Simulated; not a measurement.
The numbers below are computed, except where a source is named.
Fr, 87 electrons, occupied as [Rn] 7p1 (not the ground configuration).

Level of theory: scalar-relativistic Kohn-Sham, BLYP, spin-unpolarised, spherical densities, point nucleus (a radial shooting solver on a logarithmic mesh with Libxc functionals).

Energy parts (hartree):
total: -24259.7015
kinetic: 27956.1365
electron-nucleus: -60957.1635
Hartree: 9170.2829
exchange-correlation: -428.9574

Orbitals (lengths in bohr, moments of r in powers of bohr; r(max) is where P^2 peaks):
orbital  occ.  eigenvalue (hartree)    r(max)
1s          2             -3727.504  0.008941
2s          2             -681.9363   0.05249
2p          6             -576.1851   0.04426
3s          2             -168.2388    0.1482
3p          6             -138.4516    0.1497
3d         10             -110.4436    0.1221
4s          2             -40.72768    0.3315
4p          6             -30.98344    0.3519
4d         10             -20.45060    0.3561
4f         14              -9.01611    0.3141
5s          2              -8.19623    0.7034
5p          6              -5.31841    0.7824
5d         10              -2.16114    0.9073
6s          2              -1.09269     1.577
6p          6              -0.49245     1.934
7p          1              -0.04098     6.812

The highest occupied level is 7p at -1.115 eV. The density falls to 0.001 e/bohr^3 at r = 4.41 bohr. Summed over all electrons, <r^2> = 138.3 bohr^2, which gives a Langevin (diamagnetic) susceptibility term of -110 x 10^-6 cm^3/mol.

Run time: the run behind this took 0.13 s of wall time on one thread (processor not recorded).
